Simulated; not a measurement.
Gas-phase electronic energies from the program, PBE0-D4/def2-TZVP geometries. CCSD(T)/CBS adds triple-zeta CCSD(T) − MP2 to the extrapolated MP2 energy (def2 sets, frozen cores). This one scheme is used for every species. Functionals use def2-TZVPP. B3LYP here is the variant with VWN-RPA as its local correlation; programs differ in this. For Ge outer-core shells are correlated without core-valence functions, which leaves a few kJ/mol of doubt a bond. Scalar relativity is left out up to krypton. Each species was taken in one conformer, which may not be the lowest.

Reaction (ligand exchange at a Ge–N bond): `[CH3][GeH]([NH2])[CH]=O` + HCl → `[CH3][GeH]([Cl])[CH]=O` + NH₃

Task: Is it downhill or uphill in electronic energy at CCSD(T)/CBS, and by how much? (Best estimate.)

Result: Computed: Downhill: ΔE = -0.80 eV.

Task: What do these levels give: PBE-D4, r2SCAN-D4, PBE0-D4, B3LYP-D4, B2PLYP, r2SCAN, PBE0, HF/def2-TZVPP, SCS-MP2/def2-TZVPP, CCSD/def2-TZVPP, MP2/CBS(def2), CCSD/CBS(def2)? (Best estimate.)

Result: the program gave: PBE-D4 -0.85, r2SCAN-D4 -0.86, PBE0-D4 -0.86, B3LYP-D4 -0.85, B2PLYP -0.83, r2SCAN -0.86, PBE0 -0.86, HF/def2-TZVPP -0.88, SCS-MP2/def2-TZVPP -0.79, CCSD/def2-TZVPP -0.77, MP2/CBS(def2) -0.83, CCSD/CBS(def2) -0.80 eV.

Largest T1 diagnostic among the species: 0.013.

In def2-TZVPP, CCSD(T) changes the Hartree–Fock value by +0.12 eV (the triples alone add +0.00 eV) and MP2 changes it by +0.09 eV.

Wall-clock times of runs on species here (2 to 12 atoms): PBE-D4/def2-TZVPP single point (4 runs), 0.25 to 6.5 s each; CCSD(T)/def2-TZVPP single point (4 runs), 0.25 s to 7 min each. They ran on 2 to 4 threads of various AMD EPYC, Arm Neoverse and Intel Xeon processors (where recorded). Some hosts were shared with other jobs. The program was a development build.
